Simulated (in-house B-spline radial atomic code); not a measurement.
Ionisation energies along the 54-electron series, configuration [Kr] 4d10 4f8, as differences of self-consistent energies. NIST's values go from ground level to ground level; the uncertainty of those that are theory runs from under 0.1 % in few-electron ions to several per cent in heavy many-electron ones. Computed with a radial B-spline atomic code at the basis-set limit: non-relativistic Hartree-Fock, average of the configuration, point nuclei.

For ions that NIST doesn't list, the configuration is carried over from the isoelectronic series.

This level leaves out relativity, spin-orbit splitting included, which matters for heavy ions.

| ion | configuration after | ionisation energy (eV) | IE/(q+1)² (eV) | -ε less Coulomb ΔSCF (eV) | tabulated value (eV) | computed minus tabulated (eV) |
| --- | --- | --- | --- | --- | --- | --- |
| Fm46+ | [Kr] 4d10 4f7 | 2414.9 | 1.0932 | 3.4476 | 2300 | 115 |
| Md47+ | [Kr] 4d10 4f7 | 2510.0 | 1.0894 | 3.4544 | 2390 | 120 |
| No48+ | [Kr] 4d10 4f7 | ? | ? | ? | ? | ? |
| Lr49+ | [Kr] 4d10 4f7 | 2705.3 | 1.0821 | 3.4674 | 2570 | 135 |
| Rf50+ | [Kr] 4d10 4f7 | 2805.5 | 1.0786 | 3.4736 | - | - |
| Db51+ | [Kr] 4d10 4f7 | 2907.5 | 1.0753 | 3.4797 | - | - |
| Sg52+ | [Kr] 4d10 4f7 | 3011.2 | 1.072 | 3.4856 | - | - |
| Bh53+ | [Kr] 4d10 4f7 | 3116.5 | 1.0688 | 3.4913 | - | - |
| Hs54+ | [Kr] 4d10 4f7 | ? | ? | ? | - | - |
| Mt55+ | [Kr] 4d10 4f7 | ? | ? | ? | - | - |
| Ds56+ | [Kr] 4d10 4f7 | 3443.0 | 1.0597 | 3.5076 | - | - |
| Rg57+ | [Kr] 4d10 4f7 | 3555.3 | 1.0569 | 3.5128 | - | - |

Problem. Fill in the row of No48+.

Solution. ionisation energy (eV): 2606.8; IE/(q+1)² (eV): 1.0857; -ε less Coulomb ΔSCF (eV): 3.461; tabulated value (eV): 2470; computed minus tabulated (eV): 137.

Problem. Fill in the row of Hs54+.

Solution. ionisation energy (eV): 3223.7; IE/(q+1)² (eV): 1.0657; -ε less Coulomb ΔSCF (eV): 3.4969.

Problem. Fill in the row of Mt55+.

Solution. ionisation energy (eV): 3332.5; IE/(q+1)² (eV): 1.0627; -ε less Coulomb ΔSCF (eV): 3.5023.

Cost: 24 timed runs behind this took 0.05 to 0.09 s of wall time each (median 0.08 s), on one thread (processor not recorded).
